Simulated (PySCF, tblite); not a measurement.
Isomers of C6H14OP2. Level: GFN2-xTB in tblite, geometry and Hessian alike; calculated harmonic values, unscaled, isolated species. Errors from tens to a few hundred cm⁻¹ against measured bands are possible. Modes of hydrogen on phosphorus can be 10 to 20 % off. One conformer each.

Electronic energies: PBE0/pcSseg-1 single points on the GFN2-xTB geometries (PySCF, gas phase).

| SMILES | electronic energy, lowest = 0 (kcal/mol) |
| --- | --- |
| COCCP(P)C1CC1 | 62.4 |
| CP1CCP(C)(=O)CC1 | 0.0 |
| C[P@@H](=O)CPC1CCC1 | 35.8 |
| C=C[P@@](=C)(CP)COC | 107.6 |
| COCP1CCPCC1 | 39.9 |
| C/C=C/[P@@](C)(=O)P(C)C | 15.6 |
| CP(C)[P@@](C)(=O)C1CC1 | 19.9 |
| C=C(C)[P@](=O)(CC)CP | 29.4 |

**Question.** How do GFN2-xTB zero-point energies change the relative energies?

**Answer.** 
```tsv
SMILES	ZPE (kcal/mol)	of it from modes above 1550 cm⁻¹	electronic (kcal/mol)	with ZPE, lowest = 0 (kcal/mol)	lowest mode (cm⁻¹)	rings
CP1CCP(C)(=O)CC1	118.3	59.4	0.0	0.0	72	1
C/C=C/[P@@](C)(=O)P(C)C	116.3	62.7	15.6	13.6	35	0
CP(C)[P@@](C)(=O)C1CC1	117.4	60.6	19.9	19.0	38	1
C=C(C)[P@](=O)(CC)CP	115.1	60.7	29.4	26.2	33	0
C[P@@H](=O)CPC1CCC1	117.0	57.7	35.8	34.5	23	1
COCP1CCPCC1	118.0	57.5	39.9	39.6	66	1
COCCP(P)C1CC1	116.7	57.7	62.4	60.7	40	1
C=C[P@@](=C)(CP)COC	112.0	59.7	107.6	101.3	52	0
```

The zero-point energies span 6.3 kcal/mol, from `C=C[P@@](=C)(CP)COC` to `CP1CCP(C)(=O)CC1`. The order is unchanged.

**Question.** And how do the electronic energies of GFN2-xTB itself compare?

**Answer.** `CP1CCP(C)(=O)CC1` 0.0; `C/C=C/[P@@](C)(=O)P(C)C` 20.5; `CP(C)[P@@](C)(=O)C1CC1` 17.4; `C=C(C)[P@](=O)(CC)CP` 27.3; `C[P@@H](=O)CPC1CCC1` 19.4; `COCP1CCPCC1` 50.2; `COCCP(P)C1CC1` 57.6; `C=C[P@@](=C)(CP)COC` 115.8 kcal/mol, lowest = 0. Against the energies above, taken from the same isomer `CP1CCP(C)(=O)CC1`, the largest difference is 16.4 kcal/mol.

**Question.** What do entropy and thermal enthalpy add at 298.15 K and 1 bar (rigid rotor, harmonic oscillator, one conformer each)?

**Answer.** 
| SMILES | point group | symmetry number | S (cal/(mol K)) | H − H(0) (kcal/mol) | ZPE + H − H(0) − TS (kcal/mol) |
| --- | --- | --- | --- | --- | --- |
| CP1CCP(C)(=O)CC1 | Cs | 1 | 103.0 | 7.83 | 95.4 |
| C/C=C/[P@@](C)(=O)P(C)C | C1 | 1 | 117.2 | 9.39 | 90.7 |
| CP(C)[P@@](C)(=O)C1CC1 | C1 | 1 | 112.8 | 8.82 | 92.5 |
| C=C(C)[P@](=O)(CC)CP | C1 | 1 | 116.3 | 9.03 | 89.4 |
| COCP1CCPCC1 | Cs | 1 | 104.2 | 7.67 | 94.6 |
| COCCP(P)C1CC1 | C1 | 1 | 110.6 | 8.33 | 92.0 |
| C=C[P@@](=C)(CP)COC | C1 | 1 | 114.2 | 9.07 | 87.0 |

Not tabulated: `C[P@@H](=O)CPC1CCC1` (lowest mode only 23 cm⁻¹).

Wall times with 23 atoms in the input, where recorded: PBE0/pcSseg-1 NMR shielding in PySCF (8 runs), 42 s to 3.1 min each. They ran on one thread of various Arm Neoverse processors (where recorded). Each time covers all that its run computed. Some hosts were shared with other jobs.
